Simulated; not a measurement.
Someone proposes this structure and relaxes it. C2H9ClSi2 (intended: SMILES C[SiH2][Si@@H](C)Cl), all coordinates scaled by 1.40.

```xyz
14

C      2.6683    -1.0719    -0.0304
Si     1.1790     0.4964    -1.4958
Si    -1.2853     1.4330     0.1814
C     -2.6528    -0.6582     0.9444
Cl    -0.3517     2.9020     2.5391
H      3.8997    -1.5348    -0.8555
H      1.8405    -2.3114     0.4058
H      3.1479    -0.3002     1.2292
H      2.2750     2.1377    -2.0796
H      0.5266    -0.5308    -3.1557
H     -2.4774     2.6549    -0.9685
H     -1.7531    -1.5737     1.8188
H     -3.8833    -0.1976     1.7722
H     -3.1334    -1.4454    -0.3052
```
Charge 0, spin multiplicity 1.

The numbers are results of PBE0/def2-TZVP, restricted, not measurements.

After 17 energy evaluations the energy has fallen by 506.9 kcal/mol and the intended bonds are there. Against the start, every bond has shortened, among them: C1–Si2 (2.61 → 1.88 Å), C1–H6 (1.55 → 1.09 Å), C1–H7 (1.55 → 1.09 Å), C1–H8 (1.55 → 1.09 Å), Si2–Si3 (3.12 → 2.35 Å), Si2–H9 (2.06 → 1.49 Å), Si2–H10 (2.06 → 1.49 Å), Si3–C4 (2.61 → 1.87 Å). The end point (C1): minimum.

Final geometry:
```xyz
14

C      2.0694    -0.7518    -0.0489
Si     0.9086     0.2974    -1.0846
Si    -0.9708     0.9750     0.1440
C     -2.0619    -0.4341     0.7009
Cl    -0.2742     1.9676     1.8336
H      2.9594    -1.0200    -0.6223
H      1.5825    -1.6748     0.2734
H      2.3869    -0.2049     0.8414
H      1.6074     1.5162    -1.5799
H      0.4399    -0.4686    -2.2772
H     -1.7804     1.9664    -0.6149
H     -1.4997    -1.1565     1.2962
H     -2.8901    -0.0600     1.3068
H     -2.4769    -0.9520    -0.1684
```

Bonds are judged by distance (1.2 times the sum of covalent radii, 1.32 for bridging hydrogen, 1.5 where pieces are held stiffly; atoms across a flat four-ring of two O, N, S or halogen bridges, and doubly bridged s-block atoms, are not joined).
